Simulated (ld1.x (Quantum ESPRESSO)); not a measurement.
The numbers below are computed, except where a source is named.
## Hardness and transferability of assorted potentials

Generated with ld1.x 7.5 (TM, RRKJ, ultrasoft, PAW), atompaw 4.2 or ONCVPSP 4.0.1. The cutoff is in Ry: for ld1.x and atompaw files where the sum of valence levels is converged to 10 mRy in a Bessel basis, for ONCV files where the hardest occupied wave has 1 mHa per electron of residual kinetic energy. The error is the largest all-electron minus pseudo excitation energy over each file’s own test configurations (ionisations up to +4, promotions, holes and added fractions of an electron), all of which were solved. The labels leave out finer settings (local radius, basis sizes, second energies), which also bear on the numbers. Spin-polarised tests are not counted. The rows are a selection from randomly drawn settings: files with unsolved tests, undetermined cutoffs or missed reference levels are left out.

A true bound ghost makes a file unfit for plane-wave use even where its test errors are small: the radial tests pick states by their node count and pass the ghost by.

```csv
element,potential,cutoff (Ry),largest error (meV),bound ghosts
Ni,"TM, LDA (PZ), scalar-relativistic, rc 1.40/2.25/1.50/2.05 (spdf), local s, core correction no, reference 3d8 4s0 4p0",120,-341,p
Rh,"PAW, PBE, scalar-relativistic, rc 1.95/1.50/2.05/2.10 (spdf), local smoothed, core correction yes, reference 4s2 4p6 4d7 5s2 5p0",40,+24,none
Te,"TM, PBE, scalar-relativistic, rc 1.55/1.80/1.05 (spd), local s, core correction yes, reference 4d10 5s2 5p4",120,-455,none
Au,"PAW, PBEsol, scalar-relativistic, rc 1.55/1.45/1.85/1.70 (spdf), local smoothed, core correction yes, reference 5s2 5p6 5d10 6s0 6p0",45,-86,none
Am,"TM, PBEsol, scalar-relativistic, rc 2.95/3.55/4.20/1.10 (spdf), local s, core correction yes, reference 5f7 6d0 7s0.5 7p0",160,-632,none
```

**Question.** Fill in the row for Ni: PAW, PBE, scalar-relativistic, rc 1.15/1.60/1.30 (spd), local smoothed, core correction yes, reference 3s2 3p6 3d8 4s0 4p0.

**Answer.** cutoff 70 Ry, largest error -42 meV, bound ghosts: none.

**Question.** Fill in the row for Bi: TM, PBE, scalar-relativistic, rc 1.95/2.25/1.50 (spd), local p, core correction yes, reference 5d10 6s2 6p2.5.

**Answer.** cutoff 55 Ry, largest error -299 meV, bound ghosts: none.

Cost: 7 timed runs behind this took 1.3 to 3.6 s of wall time each (median 1.8 s), on one thread (processor not recorded).
